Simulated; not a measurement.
Task: Species: Fr56+. Configuration: [Ar] 3d10 4s2 4p1 (the NIST ground configuration). Calculated with a radial shooting solver on a logarithmic mesh with Libxc functionals: Dirac Kohn-Sham, exchange-only PBE, spin-unpolarised, spherical densities, finite nucleus; open shells fill j = l - 1/2 first; Fermi nuclear charge, rms radius 5.6951 fm. Some entries of the table are withheld. Estimate them.

orbital,occ.,eigenvalue (eV),<r^2> (bohr^2),<1/r> (bohr^-1)
1s1/2,2,-104361.9,0.0003057,(1)
2s1/2,2,-21684.17,0.004527,27.88
2p1/2,2,-21018.44,0.003150,27.84
2p3/2,4,-18096.82,0.004311,21.41
3s1/2,2,-7599.440,0.02832,10.39
3p1/2,2,-7304.170,0.02546,10.30
3p3/2,4,-6612.364,0.03105,8.619
3d3/2,4,-6146.941,0.02324,8.499
3d5/2,6,-6000.219,0.02471,8.140
4s1/2,2,-3735.463,0.1089,5.066
4p1/2,1,-3606.020,0.1059,(2)
4p3/2,0,-3366.531,0.1219,(3)
4d3/2,0,-3169.631,0.1122,(4)
4d5/2,0,-3118.260,0.1165,(5)
4f5/2,0,-2902.127,(6),3.975
4f7/2,0,-2885.714,(7),3.928
5s1/2,0,-2221.407,0.3008,2.996
5p1/2,0,(8),0.3003,2.959
5p3/2,0,(9),0.3341,2.687

Result: 
(1) 1s1/2 <1/r> (bohr^-1): 111.3
(2) 4p1/2 <1/r> (bohr^-1): 4.996
(3) 4p3/2 <1/r> (bohr^-1): 4.406
(4) 4d3/2 <1/r> (bohr^-1): 4.296
(5) 4d5/2 <1/r> (bohr^-1): 4.170
(6) 4f5/2 <r^2> (bohr^2): 0.09251
(7) 4f7/2 <r^2> (bohr^2): 0.09415
(8) 5p1/2 eigenvalue (eV): -2157.829
(9) 5p3/2 eigenvalue (eV): -2046.149

Time and hardware: the run behind this took 0.1 s on one thread (processor not recorded).
